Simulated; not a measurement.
Species: neutral copper. Configuration: [Ar] 3d10 4s1 (the NIST ground configuration). Calculated with a radial shooting solver on a logarithmic mesh with Libxc functionals: non-relativistic Kohn-Sham, PBEsol, spin-polarised, spherical densities, point nucleus; open shells are filled with parallel spins first.

Local quantities along the radius. ELF = 1/(1 + alpha^2) is the electron localisation function; alpha = (tau - tau_W)/tau_unif compares the Pauli kinetic energy density with that of the uniform gas (summed over spins).

```
   r/bohr * ELF (the largest magnitude, 1, reaches the edge; | marks zero)
 0.001976 |                                                      *
 0.002615 |                                                      *
 0.003432 |                                                      *
 0.004541 |                                                      *
  0.00596 |                                                      *
 0.007886 |                                                      *
  0.01043 |                                                      *
   0.0137 |                                                      *
  0.01812 |                                                      *
  0.02379 |                                                      *
  0.03147 |                                                     *
  0.04131 |                                                 *
  0.05466 |                                   *
  0.07174 |                 *
  0.09492 |                *
   0.1246 |                               *
   0.1649 |                                          *
   0.2164 |                                          *
   0.2863 |                      *
   0.3788 |           *
   0.4972 |                             *
   0.6579 |                                         *
   0.8636 |                                       *
    1.143 |                           *
      1.5 |             *
    1.984 |        *
    2.605 |           *
    3.446 |               *
    4.524 |               *
    5.985 |         *
    7.856 | *
    10.39 *
```

On this mesh the ELF has minima near r = 0.083, 0.38, 2.0 bohr, which separate the shells, and maxima near 0.19 (0.81), 0.75 (0.77), 3.9 (0.31).

Timing: the calculation behind this took 0.16 s of wall time on one thread of Arm Neoverse V2. The host was shared with other jobs.
